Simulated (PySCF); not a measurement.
Computed with PySCF, PBE0, basis Ra cc-pVTZ-X2C, H x2c-TZVPall (spin-free X2C, no spin–orbit coupling, density fitting).

```xyz
4
charge -1 multiplicity 1, angstrom
Ra    0.0000    0.0000    0.0000
H     2.5413    0.0000    0.0000
H    -1.2707    2.2008    0.0000
H    -1.2707   -2.2008    0.0000
```

RaH₃⁻ (singlet), along the line from Ra1 (at 0) through H2 (at 2.541 Å).

**Question.** Tabulate the fields along this line at -0.76, -0.64, -0.51, -0.38, -0.25, -0.13, 0.13, 0.25, 0.38, 0.51, 0.64, 0.76, 0.89, 1.02, 1.14, 1.27, 1.40, 1.52, 1.65, 1.78, 1.91, 2.03, 2.16, 2.29, 2.41, 2.67, 2.80, 2.92, 3.05, 3.18, 3.30, 3.43, 3.56, 3.68, 3.81, 3.94, 4.07 Å.

**Answer.** 
```csv
distance (Å),electron density (e/Å³),electron localisation function,electrostatic potential (V)
-0.76,2.44,0.373,59.4
-0.64,5.07,0.383,101
-0.51,13.6,0.615,183
-0.38,34.8,0.56,374
-0.25,137,0.435,916
-0.13,908,0.354,3560
0.13,908,0.354,3560
0.25,137,0.436,916
0.38,34.6,0.555,374
0.51,13.5,0.619,183
0.64,5.05,0.397,101
0.76,2.37,0.367,59.6
0.89,1.36,0.498,36.1
1.02,0.835,0.585,21.9
1.14,0.522,0.525,13
1.27,0.341,0.355,7.25
1.40,0.247,0.226,3.32
1.52,0.212,0.222,0.621
1.65,0.219,0.389,-1.13
1.78,0.263,0.742,-1.95
1.91,0.349,0.954,-1.57
2.03,0.487,0.995,0.787
2.16,0.701,0.999,7.05
2.29,1.04,1,23
2.41,1.57,1,77.4
2.67,1.5,1,77.4
2.80,0.94,1,22.8
2.92,0.586,1,6.44
3.05,0.375,1,-0.44
3.18,0.243,1,-3.67
3.30,0.16,1,-5.23
3.43,0.108,1,-5.93
3.56,0.0737,1,-6.17
3.68,0.0509,1,-6.17
3.81,0.0352,0.999,-6.03
3.94,0.0244,0.998,-5.82
4.07,0.0169,0.993,-5.57
```

On a grid of 0.13 Å the density has a local minimum along the bond near 1.52 Å from Ra, at 0.21 e/Å³, where the ELF is 0.22.

The lowest empty level of this anion is unbound, so it and the gap depend on the basis. The basis has no diffuse functions, which an anion would want. With an element this heavy the missing spin–orbit coupling can shift these numbers.
